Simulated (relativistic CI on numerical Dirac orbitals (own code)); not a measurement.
# Mc XLI: sensitivity of the levels to the model

Base calculation: Dirac-Coulomb-Breit CI, KLI orbitals optimised for each configuration, model QED (radiative potential, 1s self-energy scaled to tabulated hydrogen-like ionisation energies up to Z = 110 and extrapolated), unscaled Slater integrals.

CI space (outside the closed core [Kr] 4d10): 4f14.5s2.5p6.5d7, 4f14.5s2.5p6.5d6.5f, 4f14.5s2.5p5.5d8, 4f14.5s2.5p6.5d6.5g, 4f14.5s2.5p6.5d6.6s, 4f14.5s2.5p5.5d7.5f, 4f14.5s.5p6.5d8, 4f14.5s2.5p6.5d5.5f.6s, 4f14.5s2.5p6.5d6.6p, 4f14.5s2.5p5.5d7.5g, 4f14.5s.5p6.5d7.5f, 4f14.5s2.5p6.5d5.6s.6p, 4f14.5s2.5p5.5d7.6s, 4f13.5s2.5p6.5d8, 4f14.5s2.5p6.5d5.6s2, 4f14.5s2.5p6.5d4.5f.6s2, 4f14.5s2.5p6.5d4.5g.6s2, 4f14.5s2.5p5.5d5.5f.6s2, 4f14.5p6.5d9, 4f14.5p5.5d10, 4f14.5p5.5d9.5f. Double excitations out of closed p, d and f shells are left out; levels of such configurations are missing from the list, as are those of other unlisted configurations, and high levels can miss mixing partners. These lack a partner that the ground configuration has and come out too high: 4f14.5s2.5p5.5d7.5g, 4f14.5s2.5p5.5d7.6s, 4f13.5s2.5p6.5d8.

The lowest level and the first level of each name with at least 55 % of one term (blank where a level has no safe partner in the second run):

```json
{"Level": "4f14.5s2.5p6.5d7 4F_9/2", "Base (cm⁻¹)": "0", "Shift (cm⁻¹)": "0"}
{"Level": "4f14.5s2.5p6.5d7 4F_7/2", "Base (cm⁻¹)": "355333", "Shift (cm⁻¹)": "-2533"}
{"Level": "4f14.5s2.5p6.5d7 4P_5/2", "Base (cm⁻¹)": "388319", "Shift (cm⁻¹)": "-1126"}
{"Level": "4f14.5s2.5p6.5d7 2H_11/2", "Base (cm⁻¹)": "398658", "Shift (cm⁻¹)": "+790"}
{"Level": "4f14.5s2.5p6.5d7 2F_7/2", "Base (cm⁻¹)": "419012", "Shift (cm⁻¹)": "-82"}
{"Level": "4f14.5s2.5p6.5d7 2F_5/2", "Base (cm⁻¹)": "427041", "Shift (cm⁻¹)": "+120"}
{"Level": "4f14.5s2.5p6.5d7 2D_3/2", "Base (cm⁻¹)": "485731", "Shift (cm⁻¹)": "-4235"}
{"Level": "4f14.5s2.5p6.5d7 4F_5/2", "Base (cm⁻¹)": "732364", "Shift (cm⁻¹)": "-5293"}
{"Level": "4f14.5s2.5p6.5d7 2H_9/2", "Base (cm⁻¹)": "758955", "Shift (cm⁻¹)": "-2683"}
{"Level": "4f14.5s2.5p5.5d8 4G°_11/2", "Base (cm⁻¹)": "1805131", "Shift (cm⁻¹)": ""}
```

At this charge energies of transitions that change n are usually good to better than 1 %, and those within a shell (Δn = 0) to a few per cent. Terms inside the open d or f shell come out 10 to 20 % too wide with unscaled integrals.

Question: One thing was changed in a second run, which moved the levels as shown. Which?
A. P86 correlation estimate
B. only the first configuration
C. Breit term removed
D. QED terms removed

Answer: B. Only the first configuration. With fewer configurations the levels that remain lose their mixing partners.

LS names give the leading component of a level, which can be under half, so a name can repeat, a term be missing and a line seem to break the LS rules.

Of two timed runs behind this, the shorter needed 0.06 s of wall time and the longer 6.6 s, on one thread of AMD EPYC 9R45 (Zen 5). The hosts were shared with other jobs, which can slow a run.
